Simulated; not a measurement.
The same path of CH5Cl2Si (9 atoms, charge -1, multiplicity 1) was run twice with different band settings. Lost on the way: Cl1–C2. Made: C2–Cl4.

Theory: RKS PBE-D4/def2-SVP.

Relaxed end points:

```xyz
9
Properties=species:S:1:pos:R:3
Cl -1.804 -1.771 0.461
C -0.551 -0.437 0.748
Si 0.363 0.235 -0.809
Cl 1.393 1.629 1.157
H -1.067 0.399 1.255
H 0.195 -0.832 1.463
H -0.018 1.598 -1.338
H 1.800 -0.175 -1.033
H -0.311 -0.645 -1.903
```

```xyz
9
Properties=species:S:1:pos:R:3
Cl -1.083 -2.182 -0.016
C -0.066 0.308 0.977
Si 0.173 -0.058 -0.899
Cl 0.597 1.921 1.599
H -1.146 0.279 1.218
H 0.413 -0.496 1.567
H 0.916 1.243 -1.323
H 1.220 -1.066 -1.308
H -1.025 0.051 -1.814
```

Common settings: movable images 7; climbing image yes; optimiser quadratic models (default); start path through a guess of the saddle point; force threshold 0.03 eV/Å; iteration limit 60; end points relaxed.

| run | spring |
| --- | --- |
| 1 | 5.0 eV/Å² |
| 2 | 0.1 eV/Å² |

(1) What does each run give, and how far can it be trusted?

## Answers

(1) Run 1: converged after 9 iterations, highest image 0.468 eV above the first end. A vibrational analysis at the climbing image gives one clearly imaginary mode, 329i cm⁻¹, and a faint second one (35i cm⁻¹) that may be numerical noise or a soft torsion: probably a first-order saddle point.
Run 2: converged after 8 iterations, highest image 0.468 eV above the first end. Another band between the same ends (7 images) ends at a top of the same energy, where a vibrational analysis finds 1 clearly imaginary mode.
The orbitals stay closed-shell, which can raise the energy where a bond breaks towards radicals; this wasn't checked here. Limits of this set-up: an anion without diffuse functions, the dipole of an ion depends on the origin.

Wall times: PBE-D4/def2-SVP relaxation (2 runs, 9 atoms), 8.2 s each; PBE-D4/def2-SVP vibrational analysis, 32 s; PBE-D4/def2-SVP path search (2 runs, 9 atoms), 62 to 68 s each. They ran on 2 threads of Intel Xeon Platinum 8488C (Sapphire Rapids). Launch command: `dft run input.yaml --threads 2 --pin off --max-ram 3072MiB --backend cpu --events-out ev --progress --plain --runs-dir out`. Each time covers all that its run computed. The hosts were shared, and the program was a development build.
